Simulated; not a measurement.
Computed with an electronic-structure code on PBE0-D4/def2-TZVP structures; ΔE is electronic, products minus reactants. CBS: MP2 limit from def2 TZ/QZ plus the TZ coupled-cluster correction, frozen cores. Elements past krypton have def2 core potentials. For Te outer-core shells are correlated without core-valence functions, which leaves a few kJ/mol of doubt a bond. Each species was taken in one conformer, which may not be the lowest.

Reaction (redistribution): `N=CBO` + `C[SiH2][Te][SiH3]` → `C[SiH2]BO` + `N=C[Te][SiH3]`

```json
{"species": "`N=CBO`", "CCSD(T)/CBS(def2) energy (Eh)": "-195.15297"}
{"species": "`C[SiH2][Te][SiH3]`", "CCSD(T)/CBS(def2) energy (Eh)": "-888.79691"}
{"species": "`C[SiH2]BO`", "CCSD(T)/CBS(def2) energy (Eh)": "-431.35068"}
{"species": "`N=C[Te][SiH3]`", "CCSD(T)/CBS(def2) energy (Eh)": "-652.54688"}
```

Task: Work out ΔE.

Result: ΔE = (-431.35068) + (-652.54688) − (-195.15297) − (-888.79691) = 0.05232 Eh = +1.42 eV.

Largest T1 diagnostic among the species: 0.014.

The D4 term adds +0.04 eV with B3LYP and +0.02 eV with PBE0; it sums over pairs of atoms, weighted by their polarisabilities, and B3LYP, whose exchange is more repulsive, gets the larger term. In def2-TZVPP, CCSD(T) changes the Hartree–Fock value by −0.18 eV (the triples alone add −0.04 eV) and MP2 changes it by −0.09 eV.

B3LYP here is the variant with VWN-RPA as its local correlation; programs differ in this.

Wall times of runs on species here (8 to 12 atoms): PBE0-D4/def2-TZVPP single point (4 runs), 2 to 3.7 s each; PBE0-D4/def2-TZVP relaxation (4 runs), 23 to 82 s each; CCSD(T)/def2-TZVPP single point (4 runs), 44 s to 7.1 min each; PBE0-D4/def2-TZVP vibrational analysis (3 runs), 78 s to 2.9 min each. They ran on 2 to 4 threads of Arm Neoverse V1 or Arm Neoverse V2 (where recorded). Some hosts were shared with other jobs. The program was a development build.
